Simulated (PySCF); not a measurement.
H3BN, charge +1, triplet, geometry from GFN2-xTB of the parent state (a state made from the parent by changing its charge; the spin is typed, not shown lowest); TPSS/def2-SVP run with PySCF.

PySCF was given this input:
```python
from pyscf import gto, scf, dft

mol = gto.M(
    atom='''
B     0.77176572   -0.38326126   -0.00712341
N    -0.50098332    0.12964714    0.00508320
H     1.71461686    0.31236266   -0.02031081
H    -0.72292847    1.12140556    0.00373476
H    -1.34363377   -0.42499191    0.01661071
''',
    basis='def2-svp',
    charge=1,
    spin=2,
    verbose=4,
)

mf = dft.UKS(mol)
mf.xc = 'tpss'
mf.kernel()
mf.analyze()
```

Problem. Predict the main parts of the log of this PySCF run.

Solution. 
```
PySCF version 2.14.0

[INPUT] verbose = 4
[INPUT] num. atoms = 5
[INPUT] num. electrons = 14
[INPUT] charge = 1
[INPUT] spin (= nelec alpha-beta = 2S) = 2
[INPUT] symmetry False subgroup None
[INPUT] Mole.unit = angstrom
[INPUT] Symbol           X                Y                Z      unit          X                Y                Z       unit  Magmom
[...]
nuclear repulsion = 27.9272729832261
number of shells = 21
number of NR pGTOs = 69
number of NR cGTOs = 43
basis = def2-svp
ecp = {}

******** <class 'pyscf.dft.uks.UKS'> ********
method = UKS
initial guess = minao
damping factor = 0
level_shift factor = 0
DIIS = <class 'pyscf.scf.diis.CDIIS'>
diis_start_cycle = 1
diis_space = 8
diis_damp = 0
SCF conv_tol = 1e-09
SCF conv_tol_grad = None
SCF max_cycles = 50
direct_scf = True
direct_scf_tol = 1e-13
number electrons alpha = 8  beta = 6
XC library pyscf.dft.libxc version 7.1.2
    S. Lehtola, C. Steigemann, M. J. T. Oliveira, and M. A. L. Marques,  SoftwareX 7, 1–5 (2018)
XC functionals = tpss
    J. Tao, J. P. Perdew, V. N. Staroverov, and G. E. Scuseria,  Phys. Rev. Lett. 91, 146401 (2003)
    J. P. Perdew, J. Tao, V. N. Staroverov, and G. E. Scuseria,  J. Chem. Phys. 120, 6898 (2004)
    J. Tao, J. P. Perdew, V. N. Staroverov, and G. E. Scuseria,  Phys. Rev. Lett. 91, 146401 (2003)
    J. P. Perdew, J. Tao, V. N. Staroverov, and G. E. Scuseria,  J. Chem. Phys. 120, 6898 (2004)
radial grids:
    Treutler-Ahlrichs [JCP 102, 346 (1995); DOI:10.1063/1.469408] (M4) radial grids

becke partition: Becke, JCP 88, 2547 (1988); DOI:10.1063/1.454033
pruning grids: <function nwchem_prune>
grids dens level: 3
symmetrized grids: False
atomic radii adjust function: <function treutler_atomic_radii_adjust>
small_rho_cutoff = 0
Set gradient conv threshold to 3.16228e-05
tot grids = 57376
init E= -81.3292680252779

cycle= 1 E= -80.8620068350158  delta_E= 0.467  |g|= 0.204  |ddm|= 1.59

cycle= 2 E= -80.5337224259904  delta_E= 0.328  |g|= 0.693  |ddm|= 0.945

cycle= 3 E= -80.8920878411524  delta_E= -0.358  |g|= 0.0852  |ddm|= 0.828

cycle= 4 E= -80.8958742113267  delta_E= -0.00379  |g|= 0.0412  |ddm|= 0.077

cycle= 5 E= -80.8968214657348  delta_E= -0.000947  |g|= 0.0139  |ddm|= 0.0397

cycle= 6 E= -80.8969598254783  delta_E= -0.000138  |g|= 0.0034  |ddm|= 0.0209

cycle= 7 E= -80.8969661631645  delta_E= -6.34e-06  |g|= 0.000376  |ddm|= 0.00379

cycle= 8 E= -80.8969662550727  delta_E= -9.19e-08  |g|= 8.33e-05  |ddm|= 0.000581

[...]
converged SCF energy = -80.8969662607954  <S^2> = 2.0029077  2S+1 = 3.0019378
Total Energy =                         -80.896966260795409
[...]

 ** Mulliken spin pop alpha/beta on meta-lowdin orthogonal AOs **
 ** Mulliken Spin Density (per AO)  **
spin_pop of  0 B 1s        0.00005
spin_pop of  0 B 2s        0.25497
spin_pop of  0 B 3s        0.00141
spin_pop of  0 B 2px      -0.00397
spin_pop of  0 B 2py       0.68365
spin_pop of  0 B 2pz       0.09791
spin_pop of  0 B 3px      -0.00028
spin_pop of  0 B 3py       0.00077
spin_pop of  0 B 3pz       0.00185
spin_pop of  0 B 3dxy     -0.00043
spin_pop of  0 B 3dyz      0.00012
spin_pop of  0 B 3dz^2     0.00006
spin_pop of  0 B 3dxz      0.00091
spin_pop of  0 B 3dx2-y2   -0.00009
spin_pop of  1 N 1s       -0.00001
spin_pop of  1 N 2s        0.03387
spin_pop of  1 N 3s       -0.00024
spin_pop of  1 N 2px       0.01034
spin_pop of  1 N 2py       0.01012
spin_pop of  1 N 2pz       0.89861
spin_pop of  1 N 3px      -0.00018
spin_pop of  1 N 3py       0.00024
spin_pop of  1 N 3pz       0.00000
spin_pop of  1 N 3dxy      0.00005
spin_pop of  1 N 3dyz      0.00001
spin_pop of  1 N 3dz^2    -0.00165
spin_pop of  1 N 3dxz      0.00007
spin_pop of  1 N 3dx2-y2    0.00029
spin_pop of  2 H 1s       -0.00357
spin_pop of  2 H 2s        0.00149
spin_pop of  2 H 2px       0.00021
spin_pop of  2 H 2py      -0.00029
spin_pop of  2 H 2pz       0.00000
spin_pop of  3 H 1s        0.02672
spin_pop of  3 H 2s        0.00009
spin_pop of  3 H 2px      -0.00001
spin_pop of  3 H 2py      -0.00016
spin_pop of  3 H 2pz       0.00020
spin_pop of  4 H 1s       -0.01255
spin_pop of  4 H 2s       -0.00066
spin_pop of  4 H 2px      -0.00012
spin_pop of  4 H 2py       0.00001
spin_pop of  4 H 2pz       0.00019
 ** Mulliken Spin Density (per atom)  **
spin density of  0 B =      1.03691
spin density of  1 N =      0.95153
spin density of  2 H =     -0.00215
spin density of  3 H =      0.02683
spin density of  4 H =     -0.01313
 ** Mulliken pop alpha/beta on meta-lowdin orthogonal AOs **
 ** Mulliken pop       alpha | beta **
In total             8.00000 | 6.00000
 ** Mulliken atomic charges   ( Nelec_alpha | Nelec_beta ) **
charge of  0B =      0.23366  (     2.90163      1.86472 )
charge of  1N =      0.06986  (     3.94084      2.98930 )
charge of  2H =      0.06810  (     0.46487      0.46702 )
charge of  3H =      0.30792  (     0.35946      0.33262 )
charge of  4H =      0.32045  (     0.33321      0.34634 )

WARN: System has nonzero charge 1; the dipole moment is origin-dependent.
Location of origin: [0. 0. 0.]

Dipole moment(X, Y, Z, Debye): -2.42817,  1.21333,  0.02239
```
